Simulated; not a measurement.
Ga(F)2(OH)(SH2) (F₂GaH₃OS), SMILES S.[F][Ga]([F])[OH] (of its parts, which are bonded in the computed structure), neutral, multiplicity 1.

The structure is a stationary point at PBE0-D3(BJ)/def2-SVP. The values are those of a single conformer.

Two levels are set side by side: PBE/def2-SVPD and CAM-B3LYP/def2-SVPD. Energy differences of separate SCF runs at the same geometry; the states with an electron removed or added have multiplicity 2 and 2. Differences are taken from unrounded values.

```
quantity                             PBE
---------------------------------  -----
vertical ionisation energy (eV)    10.73
vertical singlet–triplet gap (eV)   5.82
```

### Question
These are the PBE values. What does CAM-B3LYP give? (Estimate from the structure and the level; the computed values follow.)

### Answer

```tsv
quantity	CAM-B3LYP	PBE minus CAM-B3LYP
vertical ionisation energy (eV)	11.52	-0.79
vertical singlet–triplet gap (eV)	6.62	-0.80
```
